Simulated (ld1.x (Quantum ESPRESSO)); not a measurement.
## Lr, PAW: configuration errors across variants

ld1.x (Quantum ESPRESSO) 7.5 input, shortened:

```
&input
   title='Lr', zed=103., rel=1, dft='PBE', iswitch=3,
   config='[Rn] 5f13 6d1 7s2 7p1'
 /
 &inputp
   pseudotype=3, lpaw=.true., tm=.true., lloc=-1, rcloc=1.75,
   nlcc=.false.,
   which_augfun='BESSEL', rmatch_augfun=0.75
 /
8
6S  1  0   2.00   0.00  1.45  1.70  0.0
7S  2  0   2.00   0.00  1.45  1.70  0.0
6P  2  1   6.00   0.00  2.05  2.20  0.0
7P  3  1   1.00   0.00  2.05  2.20  0.0
6D  3  2   1.00   0.00  1.90  2.60  0.0
6D  3  2   0.00   0.15  1.90  2.60  0.0
5F  4  3  13.00   0.00  0.95  1.15  0.0
5F  4  3   0.00  -1.15  0.95  1.15  0.0
 &test
   configts(1)='5f13 6s2 6p6 6d1 7s2 7p1'
 /
```

All-electron excitation energies from the reference (eV): (1) 5f14 6s2 6p6 6d0 7s2 7p1 -13.463; (2) 5f14 6s2 6p6 6d0 7s2 7p0 -9.602; (3) 5f14 6s2 6p6 6d0 7s1 7p0 5.216; (4) 5f13 6s2 6p6 6d0 7s0 7p0 73.396; (5) 5f14 6s2 6p6 6d0.5 7s1.5 7p1 -11.640; (6) 5f14 6s2 6p6 6d0 7s1 7p1 -3.954; (7) 5f14 6s2 6p6 6d0 7s0 7p0 27.120.

The default core radius of the base comes out at 0.72 bohr.

The overlap operator is not positive definite (basis up to 400 Ry) in “base”, “augmentation BESSEL, radius 0.85 bohr”, “waves 6d (bound): rcut 1.90, rcutus 3.32 bohr; 6d channel at 0.15 Ry: rcut 1.90, rcutus 3.32 bohr”, “local potential all-electron potential smoothed inside 1.00 bohr (lloc = -1)”, “wave 5f channel at -1.15 Ry: rcut 0.95, rcutus 1.15 bohr becomes 5f channel at -0.86 Ry: rcut 0.95, rcutus 1.15 bohr”, “core correction a·sin(br)/r model core inside 0.54 bohr”, “waves 6s (bound): rcut 1.45, rcutus 1.84 bohr; 7s (bound): rcut 1.45, rcutus 1.84 bohr”, “local potential all-electron potential smoothed inside 1.76 bohr (lloc = -1)”, “waves 5f (bound): rcut 0.95, rcutus 1.24 bohr; 5f channel at -1.15 Ry: rcut 0.95, rcutus 1.24 bohr”. Such files are unfit for use, however small their errors in these radial tests.

3 further variants failed, have other tests or another functional or relativity, and are left out.

Errors AE − PS in meV (a dash: test not solved or not reliable):

```csv
change,(1),(2),(3),(4),(5),(6),(7),bound ghosts
base,+390,+459,+426,-37,+412,+322,+374,not determined (overlap not positive)
"augmentation BESSEL, radius 0.85 bohr",+230,+277,+243,-38,+238,+176,+194,not determined (overlap not positive)
"waves 6d (bound): rcut 1.90, rcutus 3.32 bohr; 6d channel at 0.15 Ry: rcut 1.90, rcutus 3.32 bohr",+395,+467,+439,-4.8,+497,+328,+395,not determined (overlap not positive)
local potential all-electron potential smoothed inside 1.00 bohr (lloc = -1),-148,-144,-146,-24,-6417,-153,-147,not determined (overlap not positive)
"wave 5f channel at -1.15 Ry: rcut 0.95, rcutus 1.15 bohr becomes 5f channel at -0.86 Ry: rcut 0.95, rcutus 1.15 bohr",+388,+456,+424,-36,+409,+320,+372,not determined (overlap not positive)
core correction a·sin(br)/r model core inside 0.54 bohr,–,–,–,–,–,–,–,not determined (overlap not positive)
"waves 6s (bound): rcut 1.45, rcutus 1.84 bohr; 7s (bound): rcut 1.45, rcutus 1.84 bohr",+99,+110,+128,-36,+123,+106,+138,not determined (overlap not positive)
local potential all-electron potential smoothed inside 1.76 bohr (lloc = -1),+390,+459,+426,-37,+412,+322,+374,not determined (overlap not positive)
"waves 5f (bound): rcut 0.95, rcutus 1.24 bohr; 5f channel at -1.15 Ry: rcut 0.95, rcutus 1.24 bohr",–,–,–,–,–,–,–,not determined (overlap not positive)
```

Q: Give the same row for: waves 6p (bound): rcut 2.05, rcutus 3.22 bohr; 7p (bound): rcut 2.05, rcutus 3.22 bohr.

A: –, +2287, +2338, –, –, -2226, +2521; bound ghosts: not determined. Not counted: 5f13 6s2 6p6 6d0 7s0 7p0 (solver errors, printed error -5514 eV).

Timing: 10 timed runs behind this took 1.7 to 6.2 s of wall time each (median 3.8 s), on one thread (processor not recorded).
